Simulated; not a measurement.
## Telling isomers of CHS2Si apart by their spectra

These gas-phase data were calculated for one isomer of CHS2Si at B3LYP-D3(BJ)/6-311G** (harmonic, unscaled wavenumbers; equilibrium rotational constants with average atomic masses):

```
rotational constants            : 14.79, 1.357, 1.243 GHz
all wavenumbers above 1500 cm⁻¹ : 2261
```

Candidates:

(1) `S1C2S[Si]12`, a doublet
(2) `[S][SiH]=C=S`, a doublet

**Question.** Which structure fits?

**Answer.** Candidate (2). The band at 2261 cm⁻¹ lies where the Si–H stretch is expected; (1) has no mode between 2000 and 2380 cm⁻¹.

The same quantities for all candidates:

```tsv
	rotational constants (GHz)	wavenumbers above 1500 cm⁻¹	E above the lowest, B3LYP-D3(BJ)/6-311G** (kcal/mol)
(1)	6.911, 3.221, 2.424	3189	0.0
(2)	14.79, 1.357, 1.243	2261	4.1
```

Harmonic stretches to hydrogen usually lie a few per cent above observed fundamentals. Each candidate is one conformer. Open shells are spin-unrestricted. Programs: an electronic-structure code.

Cost: 4 timed runs behind this (inputs of 5 atoms) took 29 to 70 s of wall time each, on 2 threads of Intel Xeon Platinum 8259CL (Skylake/Cascade Lake). The hosts were shared with other jobs. The program was a development build.
